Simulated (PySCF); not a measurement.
Input for PySCF:
```python
from pyscf import gto, scf, dft

mol = gto.M(
    atom='''
F    -1.12581513   -0.20827277    0.03627766
C    -0.01622539    0.50613994    0.03483249
F     1.13663206   -0.12915386   -0.05949931
''',
    basis='def2-svp',
    spin=2,
    verbose=4,
)

mf = dft.UKS(mol)
mf.xc = 'r2scan'
mf.kernel()
```

Task: What does this run give for the Mulliken (on the basis functions themselves) charges in atom order, number of basis functions, total energy, HOMO energy, dipole moment?

Result: 
- Mulliken (on the basis functions themselves) charges in atom order = F1 -0.15, C2 0.30, F3 -0.15
- number of basis functions = 42
- total energy = -237.3356 Eh
- HOMO energy = -4.82 eV
- dipole moment = 0.45 D

These values belong to triplet CF2 (`spin=2`), an excited state: the molecule's ground state is a singlet.
